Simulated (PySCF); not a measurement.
## Gas-phase XPS of Cu(py)(OMe), computed

Cu(py)(OMe), C6H8CuNO (singlet state).
Bonds: Cu1–N2, Cu1–O13, N2–C3, N2–C7, C3–C4, C4–C5, C5–C6, C6–C7, O13–C14. Hydrogens: H8 on C3; H9 on C4; H10 on C5; H11 on C6; H12 on C7; H15, H16, H17 on C14.

Method: PySCF 2.14.0, delta-SCF UKS SCAN, pcX-2 on the ionised atom (unc-x2c-TZVPall on a metal), pcseg-1 elsewhere, spin-free X2C. These are vertical core ionisation energies against the vacuum level, from separate self-consistent calculations with and without the core hole.

Question: List the computed XPS lines with their assignment.

Answer: 
| atom(s) | environment | level | binding energy (eV) | 2p1/2 (eV) | count |
| --- | --- | --- | --- | --- | --- |
| Cu1 | copper bonded to N and O | Cu 2p3/2 | 937.37 | 958.03 | 1 |
| O13 | oxygen bonded to C and Cu | O 1s | 535.09 | – | 1 |
| C14 | carbon bonded to O and 3 H | C 1s | 290.54 | – | 1 |

Question: Give the binding energy of C 1s of C14 in hartree and in kJ/mol.

Answer: 290.54 eV = 10.6771 Eh = 28033 kJ/mol.

Question: Which effective nuclear charge Zeff reproduces each element's mean 1s value in the hydrogen-like formula E = 13.606 eV × Zeff²?

Answer: C (Z = 6): mean 290.5 eV, Zeff = 4.62, Z − Zeff = 1.38; O (Z = 8): mean 535.1 eV, Zeff = 6.27, Z − Zeff = 1.73. Means run over the listed sites, weighted by atom count.

The list is incomplete; no value stands for C 1s of C3, C4, C5, C6, C7 (hole states with ⟨S²⟩ of 1 or more are left out). For 2p shells one spin-free hole was relaxed; a mean-field spin–orbit operator and the ground-state splitting of the three 2p orbitals were then diagonalised within the shell. The shell's mean is (2 × 2p3/2 + 2p1/2)/3, and the degeneracies 2j + 1 give areas of 2:1. 2p1/2 minus 2p3/2 (ligand field included): Cu 20.66 eV. Satellites of the metal's 2p lines aren't described. No level of nitrogen is listed. Geometry: PBE0-D3(BJ)/def2-SVP; no solvent, vibrations or thermal averaging. Metal 2p energies of this one-determinant scheme are less reliable than its 1s energies.

The run took 75 s wall, 3.3 min CPU on 2 threads, Intel Xeon 6975P-C (x86_64) (shared host), and the process peaked at 1.0 GiB of memory.
